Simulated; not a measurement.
All-electron atom: a nucleus of charge 105.8 with 103 electrons in [Rn] 5f14 6d2 7s1. Method: Dirac Kohn-Sham, PBE, spin-unpolarised, spherical densities, point nucleus; open shells fill j = l - 1/2 first; computed with a radial shooting solver on a logarithmic mesh with Libxc functionals.

Unscreened Slater integrals over Kohn-Sham orbitals (hartree). Large and small components are both included. Empty in this configuration: 6d5/2.

| integral | value |
|---|---|
| F0(7s1/2,7s1/2) | 0.34917 |
| F0(7s1/2,6d3/2) | 0.38876 |
| G2(7s1/2,6d3/2) | 0.13729 |
| F0(7s1/2,5f7/2) | 0.44069 |
| G3(7s1/2,5f7/2) | 0.023692 |
| F0(7s1/2,5f5/2) | 0.44175 |
| G3(7s1/2,5f5/2) | 0.022723 |
| F0(7s1/2,6d5/2) | 0.38255 |
| G2(7s1/2,6d5/2) | 0.14972 |
| F0(6d3/2,6d3/2) | 0.46612 |
| F2(6d3/2,6d3/2) | 0.24962 |
| F0(6d3/2,5f7/2) | 0.57752 |
| F2(6d3/2,5f7/2) | 0.18113 |
| G3(6d3/2,5f7/2) | 0.066524 |
| G5(6d3/2,5f7/2) | 0.051633 |
| F0(6d3/2,5f5/2) | 0.57952 |
| F2(6d3/2,5f5/2) | 0.17664 |
| G1(6d3/2,5f5/2) | 0.074922 |
| G3(6d3/2,5f5/2) | 0.061936 |
| F0(6d3/2,6d5/2) | 0.45340 |
| F2(6d3/2,6d5/2) | 0.24231 |
| G2(6d3/2,6d5/2) | 0.24141 |
| G4(6d3/2,6d5/2) | 0.16156 |
| F0(5f7/2,5f7/2) | 1.0289 |
| F2(5f7/2,5f7/2) | 0.51698 |
| F4(5f7/2,5f7/2) | 0.34091 |
| F6(5f7/2,5f7/2) | 0.25175 |
| F0(5f7/2,5f5/2) | 1.0426 |
| F2(5f7/2,5f5/2) | 0.52385 |
| F4(5f7/2,5f5/2) | 0.34558 |
| G2(5f7/2,5f5/2) | 0.52263 |
| G4(5f7/2,5f5/2) | 0.34491 |
| G6(5f7/2,5f5/2) | 0.25480 |
| F0(5f7/2,6d5/2) | 0.55075 |
| F2(5f7/2,6d5/2) | 0.16303 |
| F4(5f7/2,6d5/2) | 0.081605 |
| G1(5f7/2,6d5/2) | 0.066822 |
| G3(5f7/2,6d5/2) | 0.055728 |
| G5(5f7/2,6d5/2) | 0.043643 |
| F0(5f5/2,5f5/2) | 1.0568 |
| F2(5f5/2,5f5/2) | 0.53149 |
| F4(5f5/2,5f5/2) | 0.35091 |
| F0(5f5/2,6d5/2) | 0.55249 |
| F2(5f5/2,6d5/2) | 0.15877 |
| F4(5f5/2,6d5/2) | 0.078283 |
| G1(5f5/2,6d5/2) | 0.060699 |
| G3(5f5/2,6d5/2) | 0.051756 |
| G5(5f5/2,6d5/2) | 0.040829 |
| F0(6d5/2,6d5/2) | 0.44190 |
| F2(6d5/2,6d5/2) | 0.23690 |
| F4(6d5/2,6d5/2) | 0.15846 |

Run time: the calculation behind this took 0.23 s of wall time on one thread (processor not recorded).
